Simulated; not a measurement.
The numbers below are computed, except where a source is named.
Ionisation of the thorium ion Th+, [Rn] 6d1 7s2, to Th2+, [Rn] 5f1 6d1, under several functionals. Scalar-relativistic Kohn-Sham, spin-polarised, spherical densities, finite nucleus; open shells are filled with parallel spins first (spin-orbit coupling, left out, can overturn this in heavy ions); a radial shooting solver on a logarithmic mesh with Libxc functionals. Known Delta-SCF values: LDA (Slater exchange, VWN5 correlation) 11.999 eV; HCTH/407 11.383 eV; Wu-Cohen GGA 11.624 eV. What does exchange-only LDA give, and what is its highest occupied eigenvalue?

Answer. 11.429 eV by Delta-SCF; the 6d eigenvalue is -8.867 eV. NIST: 12.1 eV (measured).

Run times: 12 timed runs behind this needed 0.39 to 0.5 s of wall time each (median 0.44 s), on one thread (processor not recorded).
